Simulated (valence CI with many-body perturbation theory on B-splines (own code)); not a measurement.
**No¹⁹⁺: E2, M1 decay**

Method: valence CI with perturbative core correlation (CI+MBPT): five valence electrons over a frozen Dirac-Fock core [Xe] 4f14 5d10, a basis of 7 s, 7 p, 7 d, 7 f, 4 g, 2 h functions for each j, with the one-electron correlation potential Σ1 (screened to all orders), the two-electron term Σ2, the three-electron term Σ3, Breit, model QED; selected single and double excitations, second order for the rest, scaled by the run's own slope (own B-spline code, finite nucleus).

No measured spectrum was set against this ion. As an estimate, terms of the open shell hold to a few per cent of their energy, and close levels can change places; configurations with another count of f electrons can be misplaced by thousands of cm⁻¹. Core correlation moves these levels by up to 21000 cm⁻¹, and in measured spectra 5 to 20 % of such shifts remained as error; rates that hang on mixing are uncertain with them. Among the levels kept, up to 570 cm⁻¹ of a level comes from second order outside the variational space, and about a tenth of that is noise between levels of different J, which matters for small intervals. Only levels of the ground parity were solved; by the run's estimate the other parity begins above the list, which can be wrong where configurations are misplaced.

Lines 51 to 100 of 120 in falling wavelength, among levels below 16.083 eV, chosen from the decays that carry over 1 % of a level's rate. Wavelengths and rates use the calculated energies, so an error of 2000 cm⁻¹ moves a line at 3413 Å by 6.8 % and its rate by three times that or more. Electric multipoles are in the length gauge, E1 and E2 with the static RPA response of the core. S is in atomic units (e²a₀⁴ for E2 and M2, e²a₀⁶ for E3), for M1 in squared Bohr magnetons. Weak lines are less certain than strong ones. Lines between different terms over intervals too small for the method are left out, as are lines whose strength nearly cancels. Where a level lies close to another of its J and parity, the split of strength between their lines is uncertain.

Levels are named by their leading jj configuration (3d3/2^4 stands for four electrons in 3d with j = 3/2), which in mixed levels can hold well under half, so a name can repeat and another be missing. Letters in brackets count levels of one name in rising energy.

| λ vac (Å) | Upper | Lower | Type | A (s⁻¹) | S (a.u.) |
| --- | --- | --- | --- | --- | --- |
| 3413 | (5f5/2 5f7/2^2 6s^2) J=5/2 [a] | (5f5/2^2 5f7/2 6s^2) J=7/2 [b] | M1 | 5.04e+01 | 4.46e-01 |
| 3400 | (5f5/2 5f7/2^2 6s^2) J=7/2 [a] | (5f5/2^2 5f7/2 6s^2) J=5/2 [a] | M1 | 4.85e+02 | 5.65e+00 |
| 3262 | (5f5/2^3 6s^2) J=5/2 | (5f5/2^3 6s^2) J=9/2 | E2 | 1.87e-01 | 3.69e-01 |
| 3231 | (5f5/2 5f7/2^2 6s^2) J=13/2 [b] | (5f5/2^2 5f7/2 6s^2) J=11/2 [b] | M1 | 1.03e+02 | 1.80e+00 |
| 3214 | (5f5/2 5f7/2^2 6s^2) J=3/2 [b] | (5f5/2^2 5f7/2 6s^2) J=5/2 [b] | M1 | 9.27e+01 | 4.56e-01 |
| 3205 | (5f5/2 5f7/2^2 6s^2) J=3/2 [b] | (5f5/2^2 5f7/2 6s^2) J=1/2 | M1 | 3.53e+02 | 1.72e+00 |
| 3178 | (5f5/2 5f7/2^2 6s^2) J=9/2 [b] | (5f5/2^2 5f7/2 6s^2) J=7/2 [b] | M1 | 2.16e+02 | 2.57e+00 |
| 3160 | (5f5/2 5f7/2^2 6s^2) J=3/2 [b] | (5f5/2^2 5f7/2 6s^2) J=3/2 [b] | M1 | 2.40e+02 | 1.12e+00 |
| 3137 | (5f5/2 5f7/2^2 6s^2) J=15/2 | (5f5/2^2 5f7/2 6s^2) J=13/2 | M1 | 2.66e+02 | 4.87e+00 |
| 3114 | (5f5/2 5f7/2^2 6s^2) J=3/2 [a] | (5f5/2^2 5f7/2 6s^2) J=5/2 [a] | M1 | 8.48e+01 | 3.80e-01 |
| 3051 | (5f5/2 5f7/2^2 6s^2) J=3/2 [a] | (5f5/2^2 5f7/2 6s^2) J=3/2 [a] | M1 | 5.92e+02 | 2.49e+00 |
| 3008 | (5f5/2^2 5f7/2 6s^2) J=11/2 [b] | (5f5/2^2 5f7/2 6s^2) J=11/2 [a] | M1 | 2.67e+01 | 3.23e-01 |
| 3006 | (5f5/2 5f7/2^2 6s^2) J=9/2 [a] | (5f5/2^2 5f7/2 6s^2) J=9/2 [a] | M1 | 4.05e+02 | 4.08e+00 |
| 2919 | (5f5/2 5f7/2^2 6s^2) J=11/2 [a] | (5f5/2^2 5f7/2 6s^2) J=13/2 | M1 | 5.12e+01 | 5.66e-01 |
| 2919 | (5f5/2 5f7/2^2 6s^2) J=7/2 [b] | (5f5/2^2 5f7/2 6s^2) J=7/2 [b] | M1 | 3.04e+01 | 2.24e-01 |
| 2859 | (5f5/2 5f7/2^2 6s^2) J=7/2 [a] | (5f5/2^2 5f7/2 6s^2) J=9/2 [a] | M1 | 7.52e+00 | 5.22e-02 |
| 2821 | (5f5/2^2 6s^2 6p1/2) J=9/2 | (5f5/2^2 5f7/2 6s^2) J=7/2 [b] | M1 | 1.44e+02 | 1.20e+00 |
| 2821 | (5f5/2 5f7/2^2 6s^2) J=5/2 [b] | (5f5/2^2 5f7/2 6s^2) J=5/2 [b] | M1 | 3.46e+02 | 1.73e+00 |
| 2779 | (5f5/2 5f7/2^2 6s^2) J=5/2 [b] | (5f5/2^2 5f7/2 6s^2) J=3/2 [b] | M1 | 1.83e+02 | 8.73e-01 |
| 2755 | (5f5/2 5f7/2^2 6s^2) J=5/2 [a] | (5f5/2^2 5f7/2 6s^2) J=7/2 [a] | M1 | 1.77e+02 | 8.25e-01 |
| 2735 | (5f5/2^2 5f7/2 6s^2) J=9/2 [b] | (5f5/2^2 5f7/2 6s^2) J=11/2 [a] | M1 | 1.58e+01 | 1.20e-01 |
| 2733 | (5f5/2^2 5f7/2 6s^2) J=9/2 [a] | (5f5/2^3 6s^2) J=9/2 | M1 | 3.75e+02 | 2.84e+00 |
| 2728 | (5f5/2 5f7/2^2 6s^2) J=13/2 [a] | (5f5/2^2 5f7/2 6s^2) J=11/2 [a] | M1 | 7.64e+02 | 8.05e+00 |
| 2661 | (5f5/2 5f7/2^2 6s^2) J=11/2 [a] | (5f5/2^2 5f7/2 6s^2) J=9/2 [a] | M1 | 2.73e+02 | 2.29e+00 |
| 2649 | (5f5/2^2 6s^2 6p1/2) J=7/2 | (5f5/2^2 5f7/2 6s^2) J=9/2 [b] | M1 | 1.60e+01 | 8.83e-02 |
| 2623 | (5f5/2 5f7/2^2 6s^2) J=13/2 [b] | (5f5/2^2 5f7/2 6s^2) J=15/2 | M1 | 5.01e+01 | 4.70e-01 |
| 2613 | (5f5/2 5f7/2^2 6s^2) J=5/2 [a] | (5f5/2^2 5f7/2 6s^2) J=5/2 [a] | M1 | 6.87e+01 | 2.72e-01 |
| 2568 | (5f5/2 5f7/2^2 6s^2) J=5/2 [a] | (5f5/2^2 5f7/2 6s^2) J=3/2 [a] | M1 | 1.49e+02 | 5.62e-01 |
| 2497 | (5f5/2^2 6s^2 6p1/2) J=7/2 | (5f5/2^2 5f7/2 6s^2) J=5/2 [b] | M1 | 8.97e+00 | 4.14e-02 |
| 2486 | (5f5/2^2 5f7/2 6s^2) J=3/2 [b] | (5f5/2^3 6s^2) J=3/2 | M1 | 2.00e+01 | 4.56e-02 |
| 2459 | (5f5/2^2 5f7/2 6s^2) J=1/2 | (5f5/2^3 6s^2) J=3/2 | M1 | 3.20e+02 | 3.53e-01 |
| 2453 | (5f5/2^2 5f7/2 6s^2) J=5/2 [b] | (5f5/2^3 6s^2) J=3/2 | M1 | 1.61e+02 | 5.28e-01 |
| 2424 | (5f5/2 5f7/2^2 6s^2) J=7/2 [b] | (5f5/2^2 5f7/2 6s^2) J=7/2 [a] | M1 | 4.94e+00 | 2.09e-02 |
| 2388 | (5f5/2 5f7/2^2 6s^2) J=17/2 | (5f5/2^2 5f7/2 6s^2) J=15/2 | M1 | 1.99e+02 | 1.81e+00 |
| 2356 | (5f5/2^2 6s^2 6p1/2) J=9/2 | (5f5/2^2 5f7/2 6s^2) J=7/2 [a] | M1 | 1.14e+01 | 5.53e-02 |
| 2322 | (5f5/2 5f7/2^2 6s^2) J=1/2 | (5f5/2^2 5f7/2 6s^2) J=3/2 [a] | M1 | 7.70e+01 | 7.14e-02 |
| 2314 | (5f5/2 5f7/2^2 6s^2) J=5/2 [b] | (5f5/2^2 5f7/2 6s^2) J=7/2 [b] | M1 | 2.29e+02 | 6.30e-01 |
| 2313 | (5f5/2 5f7/2^2 6s^2) J=7/2 [b] | (5f5/2^2 5f7/2 6s^2) J=5/2 [a] | M1 | 3.53e+00 | 1.30e-02 |
| 2266 | (5f5/2^2 5f7/2 6s^2) J=7/2 [a] | (5f5/2^3 6s^2) J=9/2 | M1 | 7.58e+01 | 2.62e-01 |
| 2215 | (5f5/2 5f7/2^2 6s^2) J=11/2 [b] | (5f5/2^2 5f7/2 6s^2) J=13/2 | M1 | 4.31e+01 | 2.08e-01 |
| 2211 | (5f5/2 5f7/2^2 6s^2) J=9/2 [a] | (5f5/2^2 5f7/2 6s^2) J=11/2 [a] | M1 | 1.09e+02 | 4.38e-01 |
| 2090 | (5f5/2 5f7/2^2 6s^2) J=3/2 [b] | (5f5/2^2 5f7/2 6s^2) J=5/2 [a] | M1 | 1.55e+02 | 2.10e-01 |
| 2063 | (5f5/2 5f7/2^2 6s^2) J=11/2 [b] | (5f5/2^2 5f7/2 6s^2) J=9/2 [a] | M1 | 2.34e+01 | 9.13e-02 |
| 2045 | (5f5/2 5f7/2^2 6s^2) J=13/2 [b] | (5f5/2^2 5f7/2 6s^2) J=13/2 | M1 | 9.63e+01 | 4.27e-01 |
| 2018 | (5f5/2 5f7/2^2 6s^2) J=11/2 [a] | (5f5/2^2 5f7/2 6s^2) J=11/2 [a] | M1 | 1.02e+02 | 3.74e-01 |
| 1991 | (5f5/2 5f7/2^2 6s^2) J=5/2 [b] | (5f5/2^2 5f7/2 6s^2) J=7/2 [a] | M1 | 6.86e+01 | 1.20e-01 |
| 1956 | (5f5/2^2 5f7/2 6s^2) J=7/2 [b] | (5f5/2^3 6s^2) J=9/2 | M1 | 1.40e+01 | 3.11e-02 |
| 1916 | (5f5/2 5f7/2^2 6s^2) J=5/2 [b] | (5f5/2^2 5f7/2 6s^2) J=5/2 [a] | M1 | 5.50e+01 | 8.60e-02 |
| 1892 | (5f5/2 5f7/2^2 6s^2) J=5/2 [b] | (5f5/2^2 5f7/2 6s^2) J=3/2 [a] | M1 | 5.70e+01 | 8.58e-02 |
| 1827 | (5f5/2 5f7/2^2 6s^2) J=7/2 [b] | (5f5/2^3 6s^2) J=5/2 | M1 | 1.87e+01 | 3.39e-02 |

The run behind this took 15 min (wall time) on one thread of Intel Xeon at 2.3 GHz. The host was shared with other jobs.
